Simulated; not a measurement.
`C[SiH2]CB(F)F` and `FB(F)[CH2][SbH2]` differ in one atom or group.

PBE0-D4/def2-TZVP geometries, multiplicity 1. Each molecule was computed in one conformer, which needn't be the lowest.

Elements past krypton have def2 core potentials.

| property | `C[SiH2]CB(F)F` |
| --- | --- |
| HOMO energy (ωB97M-V/def2-TZVPP) / eV | -11.39 |
| LUMO energy (PBE/def2-TZVPP) / eV | -0.87 |
| LUMO energy (PBE0/def2-TZVPP) / eV | 0.10 |
| size of the dipole moment (B3LYP/def2-TZVPP) / D | 1.69 |
| HOMO–LUMO gap (ωB97M-V/def2-TZVPP) / eV | 13.29 |
| size of the dipole moment (ωB97M-V/def2-TZVPP) / D | 1.66 |

**Question.** Give the same properties after the change, and the shifts. (Estimate.)

**Answer.** Computed: 
| property | `FB(F)[CH2][SbH2]` | shift |
| --- | --- | --- |
| HOMO energy (ωB97M-V/def2-TZVPP) / eV | -9.56 | 1.83 |
| LUMO energy (PBE/def2-TZVPP) / eV | -1.65 | -0.78 |
| LUMO energy (PBE0/def2-TZVPP) / eV | -0.88 | -0.98 |
| size of the dipole moment (B3LYP/def2-TZVPP) / D | 2.31 | 0.62 |
| HOMO–LUMO gap (ωB97M-V/def2-TZVPP) / eV | 10.34 | -2.95 |
| size of the dipole moment (ωB97M-V/def2-TZVPP) / D | 2.19 | 0.53 |

With PBE0 the HOMO rises by 1.66 eV and the LUMO falls by 0.98 eV, so the gap narrows by about 2.64 eV. PBE moves the HOMO by 1.32 eV and ωB97M-V by 1.83 eV. Dipoles are sizes alone; their direction can turn.

B3LYP here is the variant with VWN-RPA as its local correlation; programs differ in this.

Spin–orbit coupling is left out; it splits and shifts lone-pair levels of the heavy atoms by tenths of an eV.

Positive LUMOs are unbound, so they and the gaps depend on the basis.

Wall times of runs on species here (9 to 13 atoms): PBE0-D4/def2-TZVPP single point (2 runs), 2.3 to 3.6 s each on 2 to 4 threads, plus one NVIDIA H100 GPU for one of the runs; PBE0-D4/def2-TZVP vibrational analysis, 2 min on 4 threads. The processor was AMD EPYC 7R13 (where recorded). Some hosts and some GPUs were shared, so the times are rough. The program was a development build.
